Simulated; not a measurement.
Gas-phase electronic energies from the program, PBE0-D4/def2-TZVP geometries. CBS: MP2 limit from def2 TZ/QZ plus the TZ coupled-cluster correction, frozen cores. This one scheme is used for every species. Functionals use def2-TZVPP. For Ge outer-core shells are correlated without core-valence functions, which leaves a few kJ/mol of doubt a bond. Scalar relativity is left out up to krypton. One conformer a species, not always the lowest.

Consider the ligand exchange at a Ge–C bond: `[CH3][GeH]([SH])[Cl]` + H–F → `[F][GeH]([SH])[Cl]` + CH₄.

Problem. Is it downhill or uphill in electronic energy at CCSD(T)/CBS, and by how much? (Best estimate.)

Solution. The calculation gave: Downhill: ΔE = -61.2 kJ/mol.

Problem. What do these levels give: r2SCAN-D4, B97M-V, CAM-B3LYP-D4, PBE-QIDH, PBE, PBE0, CAM-B3LYP, LC-ωPBE, HF/def2-SVP, MP2/def2-SVP, HF/def2-TZVPP, CCSD(T)/def2-TZVPP? (Estimate.)

Solution. The program gave: r2SCAN-D4 -77.6, B97M-V -86.1, CAM-B3LYP-D4 -78.7, PBE-QIDH -65.0, PBE -72.9, PBE0 -68.6, CAM-B3LYP -82.9, LC-ωPBE -73.0, HF/def2-SVP -90.2, MP2/def2-SVP -84.9, HF/def2-TZVPP -87.9, CCSD(T)/def2-TZVPP -64.9 kJ/mol.

Largest T1 diagnostic among the species: 0.011.

In def2-TZVPP, CCSD(T) changes the Hartree–Fock value by +22.9 kJ/mol (the triples alone add +1.4 kJ/mol) and MP2 changes it by +26.7 kJ/mol. From BLYP to BHLYP (50 % exact exchange), in def2-TZVPP and without D4, ΔE moves by +4.9 kJ/mol. Leaving LDA and LC-ωPBE aside and taking each functional with its dispersion term where it has one, the values, not all of them listed here, spread over 21.6 kJ/mol, from B97M-V to HSE06-D4. LDA lies +8.6 kJ/mol from PBE without D4.

Wall-clock times of runs on species here (2 to 9 atoms): CCSD(T)/def2-TZVPP single point (4 runs), 0.25 to 48 s each on 2 threads, plus one NVIDIA H100 GPU for one of the runs; PBE0-D4/def2-TZVP vibrational analysis (4 runs), 1.2 s to 1.7 min each on 2 threads, plus one NVIDIA H100 GPU for one of the runs. The processor was AMD EPYC 7R13 (where recorded). Some hosts and some GPUs were shared, so the times are rough. The program was a development build.
